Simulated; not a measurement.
Species: Ra3+. Configuration: [Hg] 6p4 7f1 (not the ground configuration). All-electron calculation, scalar-relativistic Kohn-Sham, LDA (Slater exchange, Perdew-Wang correlation), spin-polarised, spherical densities, point nucleus; open shells are filled with parallel spins first (spin-orbit coupling, left out, can overturn this in heavy ions). Program: a radial shooting solver on a logarithmic mesh with Libxc functionals.

Normalised radial functions P(r) = r R(r), r in bohr:

r	6p down
0.003745	0.0146
0.005283	0.0247
0.007393	0.0404
0.01043	0.0644
0.01471	0.0969
0.02058	0.1319
0.02904	0.1549
0.04096	0.1340
0.05731	0.0404
0.08085	-0.1157
0.114	-0.2151
0.1609	-0.0917
0.2251	0.1989
0.3175	0.2807
0.4479	-0.0964
0.6268	-0.4536
0.8841	-0.1831
1.247	0.5150
1.745	0.8586
2.462	0.6167
3.472	0.2171
4.898	0.0326
6.854	0.0017
9.668	0.0000
13.64	0.0000
19.08	0.0000
26.92	0.0000

6p down: eigenvalue -45.522 eV, 4 radial nodes at r = 0.0631, 0.180, 0.419, 0.972 bohr, <r> = 1.94 bohr, 90 % of the charge inside 2.77 bohr.

The calculation behind this took 0.37 s on one thread (processor not recorded).
